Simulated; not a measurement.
Task: Method: scalar-relativistic Kohn-Sham, PBE, spin-polarised, spherical densities, finite nucleus; open shells are filled with parallel spins first (spin-orbit coupling, left out, can overturn this in heavy ions); Fermi nuclear charge, rms radius of each element as measured or else 0.836 A^(1/3) + 0.57 fm; computed with a radial shooting solver on a logarithmic mesh with Libxc functionals. Response by self-consistent Sternheimer equations with the Hartree and adiabatic LDA kernel, the relativistic mass of each level held fixed and spin-orbit coupling left out. For heavy and open-shell atoms this level of theory can miss by tens of per cent. Rank Ba3+, Rn2+, Bi2+, Ni+, Dy, Cf (NIST ground configurations) by static dipole polarisability, largest first.

Result: Dy 155.3, Cf 127.1, Bi2+ 15.90, Rn2+ 15.53, Ni+ 9.612, Ba3+ 8.293 bohr^3.

Time and hardware: 6 timed runs behind this took 1.2 to 4.3 s of wall time each (median 3.2 s), on one thread (processor not recorded).
